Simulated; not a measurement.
Species: Sg3+. Configuration: [Rn] 5f14 6d3.

Method: non-relativistic Kohn-Sham, SCAN, spin-polarised, spherical densities, point nucleus; open shells are filled with parallel spins first (spin-orbit coupling, left out, can overturn this in heavy ions); meta-GGA in the generalised Kohn-Sham scheme; relativity is left out, which matters for an element this heavy; computed with a radial shooting solver on a logarithmic mesh with Libxc functionals.

Energy parts (eV):
part                       energy
total                  -977703.28
kinetic                 977535.56
electron-nucleus      -2316650.80
Hartree                 376402.06
exchange-correlation    -14990.09

Orbitals (lengths in bohr, moments of r in powers of bohr; r(max) is where P^2 peaks):
1s up: occ. 1; eigenvalue (eV) -134955.2; <1/r> 105.4; <r^2> 0.0002713; r(max) 0.009469; <r^4> 1.852e-07
1s down: occ. 1; eigenvalue (eV) -134955.2; <1/r> 105.4; <r^2> 0.0002713; r(max) 0.009469; <r^4> 1.852e-07
2s up: occ. 1; eigenvalue (eV) -24136.71; <1/r> 25.18; <r^2> 0.004118; r(max) 0.05098; <r^4> 0.00002828
2s down: occ. 1; eigenvalue (eV) -24136.68; <1/r> 25.18; <r^2> 0.004118; r(max) 0.05098; <r^4> 0.00002828
2p up: occ. 3; eigenvalue (eV) -23459.78; <1/r> 25.21; <r^2> 0.003014; r(max) 0.03943; <r^4> 0.00001739
2p down: occ. 3; eigenvalue (eV) -23459.73; <1/r> 25.21; <r^2> 0.003014; r(max) 0.03943; <r^4> 0.00001739
3s up: occ. 1; eigenvalue (eV) -6406.397; <1/r> 10.05; <r^2> 0.02428; r(max) 0.1365; <r^4> 0.0008699
3s down: occ. 1; eigenvalue (eV) -6406.407; <1/r> 10.05; <r^2> 0.02428; r(max) 0.1365; <r^4> 0.0008699
3p up: occ. 3; eigenvalue (eV) -6062.038; <1/r> 10.01; <r^2> 0.02201; r(max) 0.1276; <r^4> 0.0007449
3p down: occ. 3; eigenvalue (eV) -6062.052; <1/r> 10.01; <r^2> 0.02201; r(max) 0.1276; <r^4> 0.0007449
3d up: occ. 5; eigenvalue (eV) -5419.469; <1/r> 9.968; <r^2> 0.01646; r(max) 0.09905; <r^4> 0.0004625
3d down: occ. 5; eigenvalue (eV) -5419.460; <1/r> 9.968; <r^2> 0.01646; r(max) 0.09905; <r^4> 0.0004625
4s up: occ. 1; eigenvalue (eV) -1769.750; <1/r> 4.689; <r^2> 0.1035; r(max) 0.2921; <r^4> 0.01508
4s down: occ. 1; eigenvalue (eV) -1769.707; <1/r> 4.689; <r^2> 0.1035; r(max) 0.2921; <r^4> 0.01508
4p up: occ. 3; eigenvalue (eV) -1601.820; <1/r> 4.613; <r^2> 0.1026; r(max) 0.2879; <r^4> 0.01509
4p down: occ. 3; eigenvalue (eV) -1601.763; <1/r> 4.613; <r^2> 0.1026; r(max) 0.2879; <r^4> 0.01509
4d up: occ. 5; eigenvalue (eV) -1288.031; <1/r> 4.478; <r^2> 0.09859; r(max) 0.2743; <r^4> 0.01463
4d down: occ. 5; eigenvalue (eV) -1287.947; <1/r> 4.478; <r^2> 0.09858; r(max) 0.2743; <r^4> 0.01463
4f up: occ. 7; eigenvalue (eV) -850.3244; <1/r> 4.286; <r^2> 0.08577; r(max) 0.2268; <r^4> 0.01239
4f down: occ. 7; eigenvalue (eV) -850.2397; <1/r> 4.286; <r^2> 0.08577; r(max) 0.2268; <r^4> 0.01239
5s up: occ. 1; eigenvalue (eV) -427.7631; <1/r> 2.263; <r^2> 0.4071; r(max) 0.5804; <r^4> 0.2298
5s down: occ. 1; eigenvalue (eV) -427.5931; <1/r> 2.263; <r^2> 0.4069; r(max) 0.5805; <r^4> 0.2294
5p up: occ. 3; eigenvalue (eV) -356.4127; <1/r> 2.177; <r^2> 0.4332; r(max) 0.5915; <r^4> 0.2646
5p down: occ. 3; eigenvalue (eV) -356.2376; <1/r> 2.177; <r^2> 0.4329; r(max) 0.5917; <r^4> 0.2640
5d up: occ. 5; eigenvalue (eV) -228.5450; <1/r> 1.990; <r^2> 0.5035; r(max) 0.6165; <r^4> 0.3747
5d down: occ. 5; eigenvalue (eV) -228.3272; <1/r> 1.991; <r^2> 0.5025; r(max) 0.6166; <r^4> 0.3724
5f up: occ. 7; eigenvalue (eV) -71.4539; <1/r> 1.594; <r^2> 0.7832; r(max) 0.6790; <r^4> 1.088
5f down: occ. 7; eigenvalue (eV) -70.9923; <1/r> 1.601; <r^2> 0.7724; r(max) 0.6787; <r^4> 1.046
6s up: occ. 1; eigenvalue (eV) -84.3553; <1/r> 0.9667; <r^2> 1.977; r(max) 1.217; <r^4> 5.556
6s down: occ. 1; eigenvalue (eV) -82.3602; <1/r> 0.9736; <r^2> 1.951; r(max) 1.212; <r^4> 5.405
6p up: occ. 3; eigenvalue (eV) -63.2432; <1/r> 0.8725; <r^2> 2.398; r(max) 1.317; <r^4> 8.377
6p down: occ. 3; eigenvalue (eV) -61.0435; <1/r> 0.8810; <r^2> 2.356; r(max) 1.308; <r^4> 8.074
6d up: occ. 3; eigenvalue (eV) -31.5794; <1/r> 0.6593; <r^2> 4.136; r(max) 1.618; <r^4> 26.67

The highest occupied level is 6d up at -31.579 eV. Virial ratio -V/T = 2.00017. The density falls to 0.001 e/bohr^3 at r = 3.56 bohr. Summed over all electrons, <r^2> = 53.31 bohr^2, which gives a Langevin (diamagnetic) susceptibility term of -42.2 x 10^-6 cm^3/mol. Spin moment in Bohr magnetons: 3.

Empty levels of this run are not shown, since the potential may be unsettled where no density lies.

The run behind this needed 0.25 s of wall time on one thread (processor not recorded).
